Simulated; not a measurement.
Relaxation of CH10O2Si3 (16 atoms, charge 0, multiplicity 1), to a largest force component of 0.02 eV/Å in at most 40 steps.

The calculation used an electronic-structure code, RKS PBE/6-31G.

```xyz
16
Properties=species:S:1:pos:R:3
Si 0.000 0.000 0.000
C 0.000 0.000 1.870
H -1.000 -0.309 2.240
H 0.768 -0.711 2.240
H 0.232 1.020 2.240
O 1.584 0.000 -0.559
Si 2.491 -1.376 -0.887
H 1.660 -2.352 -1.586
H 3.632 -1.020 -1.725
H 2.969 -1.954 0.366
H -0.688 1.191 -0.486
O -0.791 -1.371 -0.559
Si -1.673 -2.433 0.398
H -1.263 -2.287 1.792
H -3.096 -2.132 0.276
H -1.426 -3.804 -0.040
```

Question: Where does it end, and by what steps?

Answer: The run ended unconverged. The force dipped under the threshold on the way, but the program's further checks kept it going. Limits of this set-up: no polarisation functions. After 39 steps the energy has fallen by 0.844 eV; H10 moved furthest, 1.59 Å.

```
step  energy less start (eV)  largest force component (eV/Å)  accepted
   0                  0.0000                           1.473       yes
   2                 -0.7148                           0.244       yes
   4                 -0.8000                           0.220       yes
   6                 -0.8171                           0.241       yes
   8                 -0.8248                           0.036       yes
  10                 -0.8250                           0.186        no
  12                 -0.8282                           0.073       yes
  14                 -0.8299                           0.077       yes
  16                 -0.8309                           0.038       yes
  18                 -0.8320                           0.037       yes
  20                 -0.8336                           0.050       yes
  22                 -0.8348                           0.152        no
  24                 -0.8371                           0.073       yes
  26                 -0.8385                           0.057       yes
  28                 -0.8396                           0.066       yes
  30                 -0.8414                           0.020       yes
  32                 -0.8412                           0.033        no
  34                 -0.8422                           0.038       yes
  36                 -0.8428                           0.026       yes
  38                 -0.8435                           0.073       yes
  39                 -0.8438                           0.047       yes
```

```xyz
16
Properties=species:S:1:pos:R:3
Si -0.053 -0.036 0.269
C 0.027 0.689 2.019
H -0.955 1.093 2.317
H 0.322 -0.090 2.740
H 0.774 1.499 2.060
O 1.510 -0.634 -0.095
Si 2.565 -1.522 -1.122
H 2.171 -1.378 -2.586
H 3.971 -0.989 -0.929
H 2.537 -2.997 -0.758
H -0.450 0.970 -0.790
O -1.228 -1.275 0.185
Si -1.810 -2.859 0.500
H -1.681 -3.211 1.973
H -3.269 -2.913 0.105
H -1.034 -3.884 -0.308
```

Time of the run: 3.6 min on 1 thread of Arm Neoverse V2, on a shared host, peak memory 0.15 GiB.
